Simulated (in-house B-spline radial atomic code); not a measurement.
Orbital energies and mean radii along the 20-electron series, configuration [Ar] 3d2. The effective charge is n√(-2ε), a non-relativistic measure. Computed with a B-spline radial code for spherical atoms: non-relativistic Hartree-Fock, average of the configuration, point nuclei.

For ions that NIST doesn't list, the configuration is carried over from the isoelectronic series.

This level leaves out relativity, spin-orbit splitting included, which matters for heavy ions.

```
  ion    Z  energy of 1s (Eh)  mean radius of 1s (bohr)  energy of 3s (Eh)  mean radius of 3s (bohr)  effective charge of 1s
Rf84+  104            -5063.4                  0.014525            -458.47                   0.14103                  100.63
Db85+  105           -5164.42                  0.014386            -468.63                   0.13957                  101.63
Sg86+  106           -5266.43                  0.014249            -478.91                   0.13814                  102.63
Bh87+  107                  ?                         ?                  ?                         ?                       ?
Hs88+  108           -5473.46                  0.013983             -499.8                   0.13536                  104.63
Mt89+  109           -5578.48                  0.013854            -510.41                   0.13402                  105.63
Ds90+  110            -5684.5                  0.013728            -521.14                    0.1327                  106.63
Rg91+  111           -5791.51                  0.013603            -531.97                   0.13141                  107.62
Cn92+  112           -5899.53                  0.013481            -542.91                   0.13014                  108.62
Fl94+  114                  ?                         ?                  ?                         ?                       ?
Mc95+  115           -6229.58                  0.013127            -576.41                   0.12648                  111.62
Lv96+  116                  ?                         ?                  ?                         ?                       ?
Ts97+  117           -6454.61                  0.012901             -599.3                   0.12415                  113.62
Og98+  118           -6568.62                  0.012791            -610.91                   0.12302                  114.62
```

Q: Fill in the row of Bh87+.

A: energy of 1s (Eh): -5369.45; mean radius of 1s (bohr): 0.014115; energy of 3s (Eh): -489.3; mean radius of 3s (bohr): 0.13674; effective charge of 1s: 103.63.

Q: Fill in the row of Fl94+.

A: energy of 1s (Eh): -6118.56; mean radius of 1s (bohr): 0.013243; energy of 3s (Eh): -565.14; mean radius of 3s (bohr): 0.12768; effective charge of 1s: 110.62.

Q: Fill in the row of Lv96+.

A: energy of 1s (Eh): -6341.59; mean radius of 1s (bohr): 0.013013; energy of 3s (Eh): -587.8; mean radius of 3s (bohr): 0.1253; effective charge of 1s: 112.62.

Q: How does the screening of 1s change?

A: Z less the effective charge goes from 3.37 at Z = 104 to 3.38 at Z = 118.

Run times: 14 timed runs behind this took 0.03 to 0.05 s of wall time each (median 0.05 s), on one thread (processor not recorded).
